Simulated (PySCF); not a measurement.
Theory: delta-SCF UKS SCAN, pcX-2 on the ionised atom, pcseg-1 elsewhere, spin-free X2C in PySCF. Geometries: PBE0-D3(BJ)/def2-SVP; isolated species, one conformer each. Values against the vacuum level. For 2p shells one spin-free hole was relaxed; a mean-field spin–orbit operator and the ground-state splitting of the three 2p orbitals were then diagonalised within the shell. The shell's mean is (2 × 2p3/2 + 2p1/2)/3, and the degeneracies 2j + 1 give areas of 2:1.

Question: Order these sites by rising C 1s binding energy.
A. C5 in `[CH3:1][N:2]([CH3:3])[GeH2:4][CH:5]([Cl:6])[Cl:7]`
B. C2 in `[CH2:1]=[CH:2][CH2:3][SiH2:4][F:5]`
C. C4 in `[F:1][B:2]([F:3])[CH2:4][CH2:5][CH:6]([F:7])[F:8]`
D. C2 in `[SiH3:1]/[CH:2]=[C:3](/[SiH3:4])[Cl:5]`

Answer: D (290.23 eV), B (290.94 eV), C (291.27 eV), A (292.92 eV).

From the lowest up, the atoms are bonded to: C (double bond), H and Si (290.23); C (double bond), C and H (290.94); C, 2 H and B (291.27); 2 Cl, H and Ge (292.92).

Question: Order these sites by rising Si 1s binding energy.
A. Si1 in `[SiH3:1]/[CH:2]=[CH:3]\[SiH2:4][Cl:5]`
B. Silicon in `C=CC[SiH2]F`
C. Si4 in `[SiH3:1]/[CH:2]=[C:3](\[SiH3:4])[Cl:5]`
D. Si3 in `[CH2:1]=[CH:2][SiH2:3][SiH2:4][Cl:5]`
E. Si5 in `[CH3:1][NH:2][SiH2:3][O:4][SiH3:5]`

Answer: D (1846.30 eV), A (1846.56 eV), C (1846.87 eV), E (1847.32 eV), B (1847.70 eV).

The highest is bonded to F, C and 2 H, the lowest to C, 2 H and Si; the range is 1.40 eV.

Question: Rank by computed Si 2p3/2 binding energy, lowest first.
A. Si4 in `[CH2:1]=[CH:2][SiH2:3][SiH2:4][Cl:5]`
B. Si5 in `[CH3:1][O:2][Si@H:3]([NH2:4])[SiH3:5]`
C. Si4 in `[SiH3:1]/[CH:2]=[C:3](\[SiH3:4])[Cl:5]`
D. Si1 in `[SiH3:1]/[CH:2]=[CH:3]\[SiH2:4][Cl:5]`
E. Silicon in `C=CC[SiH2]F`

Answer: B (106.30 eV), D (106.79 eV), C (107.12 eV), A (107.39 eV), E (107.82 eV).

The highest is bonded to F, C and 2 H, the lowest to 3 H and Si; the range is 1.52 eV.

Cost: 9 timed runs behind this (inputs of 12 to 16 atoms) took 40 to 86 s of wall time each (median 46 s), on one thread of various Arm Neoverse processors (where recorded). Some hosts were shared with other jobs.
